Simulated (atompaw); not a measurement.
## Es: PAW (atompaw) pseudisation with PBEsol, scalar-relativistic reference atom.

| Property | Result |
| --- | --- |
| Element | Es |
| Generator | atompaw 4.2.0.5 |
| Type | PAW |
| Functional | PBEsol |
| Relativity | scalar-relativistic |
| Frozen core | [Xe] 4f14 5d10 |
| Valence charge | 21 |
| Reference configuration | 5f11 6s2 6p6 6d0.5 7s1.5 7p0 |
| Partial waves | 6s (bound): rc 1.85 bohr; 7s (bound): rc 2.00 bohr; 6p (bound): rc 2.30 bohr; 7p (bound, empty): rc 3.00 bohr; 6d (bound): rc 3.00 bohr; 6d channel at 4 Ry: rc 2.80 bohr; 5f (bound): rc 0.85 bohr; 5f channel at 1.3 Ry: rc 0.85 bohr |
| Local potential | troulliermartins scheme with l = 4 at 0.5 Ry, radius 2.10 bohr |
| Core correction | smooth core density matched at 1.90 bohr |
| Augmentation charge | besselshape compensation charge, radius 2.75 bohr; PAW radius 3.00 bohr; waves and projectors: custom polynom vanderbiltortho |

Results:

```json
{
 "Cutoffs needed": "230 Ry and 300 Ry (the cutoffs (Ry, on a coarse ladder) from which the occupation-weighted sum of valence levels, in a spherical-Bessel basis at the reference potential, stays within 10 and 1 mRy of its value at 400 Ry)",
 "Ghost test": "no extra level below or beside the all-electron valence levels (s, p, d, f tested) (spherical-Bessel basis up to 400 Ry, 20 bohr box)",
 "Lowest eigenvalue of the overlap operator": "0.20 (s channel)",
 "Overlap eigenvalues printed by atompaw (projector basis)": "0.207, 0.697, 3.41, 6.07, 22.2, 97.2, 538, 2.33e+03",
 "Share of each valence orbital outside the PAW sphere": "6s 0 %, 7s 71 %, 6p 2 %, 7p 96 %, 6d 62 %, 5f 1 %"
}
```

Generation and tests took about 29 s on one core of a shared server CPU.
